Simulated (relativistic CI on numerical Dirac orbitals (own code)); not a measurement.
# No⁷⁷⁺: computed level list

These numbers are calculated, not measured: Dirac-Coulomb-Breit CI, separate exchange-only KLI orbitals for each configuration, a model potential for QED, unscaled Slater integrals (own radial code, finite nucleus).

CI space (outside the closed core [Ne]): 3s2.3p6.3d7, 3s2.3p5.3d8, 3s2.3p4.3d9, 3s.3p6.3d8, 3p6.3d9, 3s.3p5.3d9, 3s2.3p6.3d6.4s, 3s2.3p6.3d6.4p, 3s2.3p4.3d8.4s, 3s2.3p6.3d6.4d, 3s2.3p5.3d7.4s, 3s2.3p6.3d6.4f, 3s2.3p4.3d8.4p, 3s2.3p4.3d8.4d, 3s2.3p6.3d5.4s2, 3s2.3p5.3d7.4p, 3s.3p5.3d8.4s, 3s2.3p6.3d5.4s.4p, 3s2.3p5.3d7.4d, 3s.3p5.3d8.4p, 3s2.3p5.3d7.4f, 3s2.3p6.3d5.4s.4d, 3s2.3p6.3d6.5s, 3s.3p6.3d7.4s, 3s2.3p5.3d6.4s2, 3s.3p5.3d8.4d, 3s2.3p6.3d6.5p, 3s2.3p6.3d6.5d, 3p6.3d8.4s, 3s2.3p6.3d6.5f, 3s.3p6.3d7.4p, 3p6.3d8.4p, 3s.3p6.3d6.4s2, 3s2.3p5.3d7.5s. Levels of other configurations are missing.

The lowest level is 3s2.3p6.3d7 4F_9/2, with 52 % of that term; Hund's rules for 3s2.3p6.3d7 give 4F with J = 9/2, in agreement.

```tsv
No.	Configuration	Term	J	E (eV)	%	Landé g	Lifetime (s)
1	3s2.3p6.3d7	4F	9/2	0.00	52	1.187	
2	3s2.3p6.3d7	2P	3/2	21.17	49	1.185	
3	3s2.3p6.3d7	2D	5/2	33.93	53	1.187	3.19e-02
4	3s2.3p6.3d7	4F	7/2	311.23	80	1.147	2.53e-09
5	3s2.3p6.3d7	4F	9/2	319.05	41	1.103	4.82e-09
6	3s2.3p6.3d7	4P	3/2	327.64	38	1.038	2.66e-09
7	3s2.3p6.3d7	2H	11/2	330.77	100	1.067	5.76e-08
8	3s2.3p6.3d7	4P	5/2	331.30	52	1.347	4.80e-09
9	3s2.3p6.3d7	2P	1/2	332.07	52	1.605	3.92e-09
10	3s2.3p6.3d7	2F	7/2	344.82	64	1.038	2.35e-08
11	3s2.3p6.3d7	2F	5/2	350.35	56	1.021	9.89e-09
12	3s2.3p6.3d7	2D	3/2	380.73	89	0.806	8.96e-09
13	3s2.3p6.3d7	4F	5/2	632.18	71	1.062	1.48e-09
14	3s2.3p6.3d7	4P	3/2	639.80	37	1.120	1.73e-09
15	3s2.3p6.3d7	2H	9/2	643.46	55	0.991	2.84e-09
16	3s2.3p6.3d7	2G	7/2	647.49	48	1.011	2.84e-09
17	3s2.3p6.3d7	4P	1/2	647.91	52	1.688	2.32e-09
18	3s2.3p6.3d7	2D	5/2	688.14	62	1.151	2.52e-09
19	3s2.3p5.3d8	4G°	11/2	842.69	85	1.221	2.56e-12
20	3s2.3p5.3d8	2D°	5/2	861.16	55	1.189	6.28e-13
21	3s2.3p5.3d8	2F°	7/2	863.33	52	1.216	1.16e-12
22	3s2.3p5.3d8	4F°	9/2	870.79	56	1.201	2.39e-13
23	3s2.3p5.3d8	2P°	1/2	890.92	57	1.112	1.92e-13
24	3s2.3p5.3d8	2F°	7/2	911.62	44	1.212	1.11e-13
25	3s2.3p5.3d8	2P°	3/2	914.44	61	1.255	4.44e-13
26	3s2.3p5.3d8	2D°	5/2	915.98	58	1.156	2.02e-13
27	3s2.3p5.3d8	2P°	3/2	930.58	45	1.254	1.18e-13
28	3s2.3p6.3d7	2D	3/2	963.48	48	0.793	1.20e-09
29	3s2.3p5.3d8	4G°	9/2	1164.81	63	1.145	6.30e-13
30	3s2.3p5.3d8	4F°	7/2	1173.37	33	1.204	4.65e-13
31	3s2.3p5.3d8	4P°	5/2	1191.56	44	1.284	3.54e-13
32	3s2.3p5.3d8	2D°	3/2	1192.35	44	1.021	2.39e-13
33	3s2.3p5.3d8	4D°	5/2	1192.81	50	1.170	2.95e-13
34	3s2.3p5.3d8	2H°	11/2	1193.51	85	1.093	5.58e-13
35	3s2.3p5.3d8	2S°	1/2	1193.90	37	1.446	2.37e-13
36	3s2.3p5.3d8	2G°	7/2	1201.35	48	1.038	2.62e-13
37	3s2.3p5.3d8	2D°	5/2	1216.19	35	1.163	1.45e-13
38	3s2.3p5.3d8	2G°	7/2	1220.27	37	1.097	1.25e-13
39	3s2.3p5.3d8	4S°	3/2	1224.24	39	1.443	1.32e-13
40	3s2.3p5.3d8	2G°	9/2	1224.95	65	1.071	1.30e-13
41	3s2.3p5.3d8	2D°	3/2	1239.63	55	0.982	1.68e-13
42	3s2.3p5.3d8	2F°	5/2	1245.13	74	0.923	1.72e-13
43	3s2.3p5.3d8	2P°	1/2	1248.17	67	0.641	1.86e-13
44	3s2.3p5.3d8	4D°	3/2	1507.77	29	0.923	1.94e-13
45	3s2.3p5.3d8	2G°	7/2	1519.28	37	0.995	1.91e-13
46	3s2.3p5.3d8	4D°	1/2	1520.16	64	0.255	1.80e-13
47	3s2.3p5.3d8	2D°	5/2	1520.51	28	0.982	1.85e-13
48	3s2.3p5.3d8	2P°	3/2	1559.97	47	1.264	1.89e-13
49	3s2.3p4.3d9	2F	7/2	1737.92	50	1.233	1.46e-13
50	3s2.3p4.3d9	4F	9/2	1740.44	68	1.237	1.31e-13
51	3s2.3p4.3d9	2P	1/2	1756.19	70	0.936	1.17e-13
52	3s2.3p4.3d9	2D	5/2	1784.99	70	1.195	1.34e-13
53	3s2.3p4.3d9	2P	3/2	1796.07	47	1.191	7.74e-14
54	3s2.3p4.3d9	2D	5/2	1802.03	50	1.227	6.64e-14
55	3s2.3p4.3d9	4P	3/2	2075.61	29	1.186	9.28e-14
56	3s2.3p4.3d9	2F	7/2	2086.28	37	1.078	9.34e-14
57	3s2.3p4.3d9	4P	1/2	2088.63	57	1.908	8.85e-14
58	3s2.3p4.3d9	2F	5/2	2089.34	34	1.089	9.04e-14
59	3s2.3p4.3d9	2D	3/2	2120.90	72	0.796	8.85e-14
60	3s2.3p5.3d8	4D°	7/2	2524.24	44	1.244	1.23e-14
61	3s2.3p5.3d8	2G°	9/2	2537.42	45	1.120	1.14e-14
62	3s2.3p5.3d8	2P°	3/2	2542.25	31	1.274	1.21e-14
63	3s2.3p5.3d8	2F°	5/2	2549.45	39	1.061	1.16e-14
64	3s2.3p5.3d8	2P°	1/2	2581.09	67	0.628	1.18e-14
65	3s2.3p5.3d8	4G°	7/2	2812.50	48	0.994	2.45e-14
66	3s2.3p5.3d8	4F°	5/2	2814.51	25	1.039	2.38e-14
67	3s2.3p5.3d8	4D°	3/2	2823.31	40	1.130	2.45e-14
68	3s2.3p5.3d8	4P°	1/2	2828.34	50	1.764	2.49e-14
69	3s2.3p5.3d8	2H°	9/2	2832.19	61	0.974	2.54e-14
70	3s2.3p5.3d8	2D°	5/2	2869.97	30	1.117	1.04e-14
```

Energies count from the lowest computed level; ° marks odd parity; lifetimes are radiative, by E1, M1, E2, M2 decay to levels of this space only; some are left blank where a channel outside the calculation adds to the decay or the decay crosses a small, uncertain gap.

The mean weight of the leading LS term, summed over parents, in these 70 levels is 52 %, and that of the leading jj configuration (from the same eigenvectors) 100 %, so jj coupling describes them better and the LS labels are nominal.

At this charge energies of transitions that change n are usually good to better than 1 %, and those within a shell (Δn = 0) to a few per cent.

LS names give the leading component of a level, which can be under half, so a name can repeat, a term be missing and a line seem to break the LS rules.

Cost: the calculation behind this took 11 s of wall time on one thread (processor not recorded).
